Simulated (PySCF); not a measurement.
C₄H₆ClFO₂.
Geometry (GFN2-xTB, Å), atoms numbered from 1 in this order:
```xyz
14
C4H6ClFO2 angstrom
C      2.5905    0.0075    0.1031
O      1.2972    0.5876   -0.0344
C      0.2742   -0.1572    0.3367
O      0.3476   -1.2699    0.7853
C     -1.0623    0.5804    0.1526
F     -0.8999    1.6297   -0.7133
C     -2.1243   -0.3832   -0.3578
Cl    -3.7645    0.2381   -0.0531
H      2.6829   -0.8641   -0.5471
H      3.2978    0.7794   -0.1872
H      2.7566   -0.3029    1.1361
H     -1.3545    1.0089    1.1220
H     -2.0229   -1.3357    0.1626
H     -2.0191   -0.5192   -1.4344
```

Computed with TDDFT CAM-B3LYP/def2-SVPD, vertical, gas phase, core orbitals frozen in the response in PySCF 2.14.0, density-fitted response routines.

Ground-to-excited transition dipoles (e·a0, same axes as the geometry; the sign carries no meaning), for the states with f of 0.002 or more among the lowest 8:

| state | E (eV) | μx | μy | μz |
| --- | --- | --- | --- | --- |
| S4 | 8.019 | -0.079 | -0.241 | 0.141 |
| S5 | 8.218 | -0.718 | -0.345 | 0.228 |
| S6 | 8.306 | -0.005 | 0.365 | -0.042 |
| S7 | 8.356 | 0.044 | -0.035 | 0.280 |
| S8 | 8.549 | 0.027 | -0.082 | -0.147 |

Task: What oscillator strength does each state have?

Result: f = (2/3) ΔE |μ|² with ΔE in hartree (27.2114 eV).

```csv
state,|μ|² (au),|μ| (D),f
S4,0.084,0.74,0.017
S5,0.686,2.11,0.138
S6,0.135,0.93,0.028
S7,0.081,0.72,0.017
S8,0.029,0.43,0.006
```

Task: Which bond between heavy atoms lies closest to the direction of the S5 transition dipole?

Result: O2–C3, at 10° from it; next C5–C7 at 39°.

Task: What angle do the transition dipoles of S4 and S5 make?

Result: |cos θ| = |μa·μb| / (|μa| |μb|) = 0.72, so θ ≈ 44° (taken between 0 and 90°, since the signs are arbitrary).

Task: What peak molar absorption coefficient would the strongest computed level give as a lone Gaussian band 0.4 eV wide at half height?

Result: ε(max) = 2.175×10⁸ f / FWHM, with the width in cm⁻¹. S5: 2.175×10⁸ × 0.1382 / 3226 ≈ 9300 L mol⁻¹ cm⁻¹.

One conformer stands for the species.

Cost: the TDDFT CAM-B3LYP/def2-SVPD run behind this (14 atoms in its input) took 29 s of wall time on one thread of AMD EPYC 9R45, with a peak memory of 1 GiB. The host was shared with other jobs.
